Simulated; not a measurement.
C₄H₆CrN₆, that is trans-[Cr(NH3)2(CN)4]- with one electron fewer, relaxed as a triplet with UKS PBE-D4/def2-SVP, starting from the PBE-D4/def2-SVP geometry of the charge -1 quartet. Force threshold 0.03 eV/Å.

The name describes the quartet; other states may take another shape.

Start:

```csv
atom,x (Å),y (Å),z (Å)
Cr1,-0.0002,0.0003,-0.0002
N2,-1.4860,-0.6323,1.3234
H3,-1.0740,-1.2549,2.0286
H4,-2.2070,-1.1404,0.7963
H5,-1.9074,0.1830,1.7841
N6,1.4865,0.6320,-1.3232
H7,1.8914,-0.1815,-1.8017
H8,2.2193,1.1189,-0.7926
H9,1.0795,1.2739,-2.0139
C10,-0.9717,-0.9345,-1.5547
N11,-1.5476,-1.4792,-2.4312
C12,0.9695,0.9341,1.5560
N13,1.5423,1.4766,2.4360
C14,1.0656,-1.7206,0.3692
N15,1.6760,-2.7098,0.5830
C16,-1.0643,1.7220,-0.3712
N17,-1.6718,2.7124,-0.5879
```

```tsv
step	energy (eV)	largest force component (eV/Å)	SCF passes
1	-41570.8690	0.909	80
2	-41570.9509	0.236	31
3	-41570.9582	0.046	34
4	-41570.9584	0.023	24
```

Force components are those of the run's own axes.

End:

```xyz
17

Cr    0.000    0.000    0.000
N    -1.479   -0.628    1.322
H    -1.080   -1.251    2.038
H    -2.215   -1.140    0.817
H    -1.908    0.180    1.793
N     1.480    0.626   -1.321
H     1.892   -0.180   -1.810
H     2.228    1.117   -0.813
H     1.087    1.269   -2.023
C    -0.940   -0.905   -1.517
N    -1.509   -1.446   -2.404
C     0.937    0.908    1.517
N     1.504    1.449    2.405
C     1.037   -1.674    0.359
N     1.649   -2.665    0.573
C    -1.036    1.673   -0.360
N    -1.647    2.665   -0.575
```

By distances, no bond broke or formed. The bond that changes most is Cr1–C10, from 2.06 to 2.00 Å (atoms count from 1).

No frequencies were taken in this run, so the end may be a saddle point.

Run time 24 s (4 threads of Intel Xeon Platinum 8259CL on a shared host).
